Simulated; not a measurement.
CH6AlBO, SMILES `OC[BH][AlH2]`. Charge 0, multiplicity 1. The structure was optimised at the PBE0-D4/def2-TZVP level. It is one conformer, not always the lowest.

```xyz
10

O     1.346   -1.292   -1.414
C     0.215   -0.642   -0.868
B     0.501    0.164    0.428
Al   -0.949    1.269    1.522
H     1.080   -1.762   -2.208
H    -0.246    0.053   -1.595
H    -0.594   -1.360   -0.633
H     1.634    0.153    0.834
H    -1.213    2.813    1.223
H    -1.775    0.602    2.712
```

Problem. What is the dipole moment at B3LYP/def2-TZVPP? (Best estimate.)

Solution. The program gave: 1.88 D, with components (-1.12, -0.65, -1.37) D in this frame, pointing from negative to positive charge.

Problem. And with PBE, r2SCAN, ωB97M-V? (An estimate is asked.)

Solution. Computed: PBE 1.94 D, r2SCAN 1.92 D, ωB97M-V 1.89 D.

Problem. Give the Mulliken charges with B3LYP, r2SCAN, PBE in def2-TZVPP. (Estimate.)

Solution. Computed: 
| atom | B3LYP | r2SCAN | PBE |
| --- | --- | --- | --- |
| O1 | -0.33 | -0.35 | -0.30 |
| C2 | -0.01 | 0.04 | -0.06 |
| B3 | -0.05 | -0.05 | -0.03 |
| Al4 | 0.27 | 0.37 | 0.21 |
| H5 | 0.17 | 0.19 | 0.17 |
| H6 | 0.09 | 0.06 | 0.09 |
| H7 | 0.09 | 0.06 | 0.09 |
| H8 | 0.06 | 0.02 | 0.04 |
| H9 | -0.14 | -0.16 | -0.12 |
| H10 | -0.14 | -0.16 | -0.12 |

B3LYP here is the variant with VWN-RPA as its local correlation; programs differ in this.

Wall-clock times of runs on this molecule (10 atoms): PBE0-D4/def2-TZVPP single point, 3.3 s; B97M-V/def2-TZVPP single point, 12 s; wB97M-V/def2-TZVPP single point, 14 s; PBE0-D4/def2-TZVP relaxation, 1.7 min; PBE0-D4/def2-TZVP vibrational analysis, 2.5 min. They ran on 2 threads of Arm Neoverse V2. The hosts were shared with other jobs. The program was a development build.
